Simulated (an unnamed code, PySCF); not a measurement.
Yb(HCS2)3 in two programs

Yb(HCS2)3 (singlet in the valence; each metal's 4f electrons, 13 of them, lie in its core potential, out of spins and levels), relaxed with PySCF 2.14.0, RKS B3LYP, Yb lcecp-1-SVP with ECP59, S def2-SVP, C def2-SVP, H def2-SVP; non-relativistic Hamiltonian with scalar-relativistic core potentials where named; density fitting; no spin-orbit coupling:

```xyz
13

Yb    0.0000    0.0000    0.0000
S     2.3122   -0.6656    1.3657
S     2.3122    0.6656   -1.3657
C     3.0596    0.0000    0.0000
H     4.1613    0.0000    0.0000
S    -0.5797    2.3352    1.3657
S    -1.7325    1.6696   -1.3657
C    -1.5298    2.6497    0.0000
H    -2.0807    3.6038    0.0000
S    -1.7325   -1.6696    1.3657
S    -0.5797   -2.3352   -1.3657
C    -1.5298   -2.6497    0.0000
H    -2.0806   -3.6038    0.0000
```

There the HOMO–LUMO gap is 4.26 eV. The 4f levels lie in the core potential and are missing.

The same geometry by the unnamed code (PBE, PAW with the 4f shell of lanthanides and the 5f shell of actinides in the valence, a periodic box with 9 Å of vacuum; gaps over both spins; site moments in spheres, but by Gaussian weights under spin-orbit coupling, so that the two can't be compared; unpaired electrons at the start: 1, along z under spin-orbit coupling; the open shells may stand above their lowest state):

```
spin-orbit coupling  U on f (eV)  gap (eV)  spin moment on Yb1 (μB)  orbital moment of its f shell (μB)  largest force component (eV/Å)
            without            5      0.41                     0.72                                   –                            0.22
```

**Question.** What does the run without spin-orbit coupling and with U = 0 eV give?

**Answer.** gap (eV): 0.09, spin moment on Yb1 (μB): 0.60, largest force component (eV/Å): 0.28. It took 54 s on 4 threads of Arm Neoverse V1, with other jobs on the host, peak memory 2.2 GiB.

Semilocal functionals tend to give orbital moments well under those of Hund's rules.

Without U the plane-wave gap ends on 4f levels, which the Gaussian run lacks; U moves filled and empty 4f levels apart, though the lowest empty ones can remain 4f.

The spin-orbit runs use fully relativistic datasets of their own, so changes of a few hundredths of an eV needn't come from the coupling.

An lcecp potential fixes the number of 4f electrons, so in runs with it no electron can move into or out of that shell.
